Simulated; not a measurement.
Consider the cleavage of the Si–Si bond: `N[SiH]([SiH3])CCl` + `B[SiH](O)[SiH3]` → `B[SiH]([SiH3])O[SiH3]` + `N[SiH2]CCl`.

Calculated with an electronic-structure code (gas phase, PBE0-D4/def2-TZVP geometries, no zero-point term in ΔE). CBS: MP2 limit from def2 TZ/QZ plus the TZ coupled-cluster correction, frozen cores. Functionals use def2-TZVPP. B3LYP here is the variant with VWN-RPA as its local correlation; programs differ in this. One conformer a species, not always the lowest.

| species | B3LYP energy (Eh) |
| --- | --- |
| `N[SiH]([SiH3])CCl` | -1137.02018 |
| `B[SiH](O)[SiH3]` | -683.38070 |
| `B[SiH]([SiH3])O[SiH3]` | -974.14550 |
| `N[SiH2]CCl` | -846.29731 |

(1) Work out ΔE.

Largest T1 diagnostic among the species: 0.014.

Answers

(1) ΔE = (-974.14550) + (-846.29731) − (-1137.02018) − (-683.38070) = -0.04193 Eh = -110.1 kJ/mol. CCSD(T)/CBS gives -108.7 kJ/mol.

In def2-TZVPP, CCSD(T) changes the Hartree–Fock value by +30.1 kJ/mol (the triples alone add +4.2 kJ/mol) and MP2 changes it by +23.9 kJ/mol. From PBE to PBE0 (25 % exact exchange), in def2-TZVPP and without D4, ΔE moves by −9.6 kJ/mol.

Wall times of runs on species here (10 to 14 atoms): PBE0-D4/def2-TZVPP single point (4 runs), 2 to 5.5 s each; CCSD(T)/def2-TZVPP single point (4 runs), 90 s to 11 min each. They ran on 2 to 4 threads of various AMD EPYC, Arm Neoverse and Intel Xeon processors. The hosts were shared, and the program was a development build.
